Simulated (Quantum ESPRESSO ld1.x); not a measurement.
The numbers below are computed, except where a source is named.
The run below uses ld1.x (Quantum ESPRESSO 7.5).

```
 &input
    zed=95.0,
    iswitch=1,
    rel=0,
    lsd=1,
    dft='PZ',
    config='[He]',
    latt=1,
    verbosity='high',
    prefix='ld1',
    max_out_wfc=37,
    file_charge='ld1.rho',
 /
```

It prints, in part:

```
     Program LD1 v.7.5 starts

     --------------------------- All-electron run ----------------------------

     atomic number is 95.00
     dft =PZ   lsd =1 sic =0 latt =1  beta=0.20 tr2=1.0E-14
     Exchange-correlation= PZ
                           (   1   1   0   0   0   0   0)
     mesh =2021 r(mesh) = 100.09534 a.u. xmin = -7.00 dx = 0.00800
     1 Ry =  13.60569312 eV

     n l     nl                  e(Ry)          e(Ha)          e(eV)
     1 0     1S 1( 1.00)   -8879.194167680   -4439.597083840-120807.5910249
     1 0     1S 2( 1.00)   -8879.194167680   -4439.597083840-120807.5910249

     final scf error:  4.0E-15 reached in   7 iterations

     Etot =  -17960.724379 Ry,   -8980.362190 Ha, -244368.104172 eV
     Total magnetization:    0.00 Bohr mag.

     Ekin =   17821.567541 Ry,    8910.783770 Ha,  242474.778933 eV
     Encl =  -35916.473631 Ry,  -17958.236816 Ha, -488668.518284 eV
     Eh   =     236.136608 Ry,     118.068304 Ha,    3212.802227 eV
     Exc  =    -101.954898 Ry,     -50.977449 Ha,   -1387.167049 eV

     normalization and overlap integrals

     s(1S/1S) =  1.000000  <r> =   0.0159  <r2> =    0.0003  r(max) =   0.0106   [2 such lines]

     ------------------------ End of All-electron run ------------------------
```

Run on one thread of a shared host, so times are rough (Intel(R) Xeon(R) Processor @ 2.60GHz): 0.53 s of CPU time, 0.56 s wall, 7 iterations on 2021 mesh points.
